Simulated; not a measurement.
Gas-phase electronic energies from the program, PBE0-D4/def2-TZVP geometries. CCSD(T)/CBS is the MP2 limit (def2-TZVPP, def2-QZVPP) plus CCSD(T) − MP2 in def2-TZVPP, frozen cores. Functionals use def2-TZVPP. One conformer a species, not always the lowest.

Reaction (ligand exchange at the Si–C bond): `[SiH3]CC[SiH3]` + `S[SiH2]Cl` → `[SiH3]S[SiH2]Cl` + `CC[SiH3]`

```tsv
level	ΔE (kJ/mol)
r2SCAN-D4	-73.4
HF/CBS(def2)	-71.0
```

Task: What does CCSD(T)/CBS give? (An estimate is asked.)

Result: the program gave: -71.9 kJ/mol. The listed levels differ from it by -1.5, 0.9 kJ/mol.

Largest T1 diagnostic among the species: 0.011.

The D4 term adds −3.8 kJ/mol with B3LYP and −1.9 kJ/mol with PBE0; it sums over pairs of atoms, weighted by their polarisabilities, and B3LYP, whose exchange is more repulsive, gets the larger term.

B3LYP here is the variant with VWN-RPA as its local correlation; programs differ in this.

CCSD(T)/CBS has its own doubt, a few kJ/mol and more with outer-core shells, so smaller differences from it don't rank the levels.

Wall times of runs on species here (6 to 14 atoms): PBE0-D4/def2-TZVPP single point (4 runs), 1.9 to 4.8 s each; CCSD(T)/def2-TZVPP single point (4 runs), 13 s to 2 min each. They ran on 2 to 4 threads of AMD EPYC 7B13 (where recorded). Some hosts were shared with other jobs. The program was a development build.
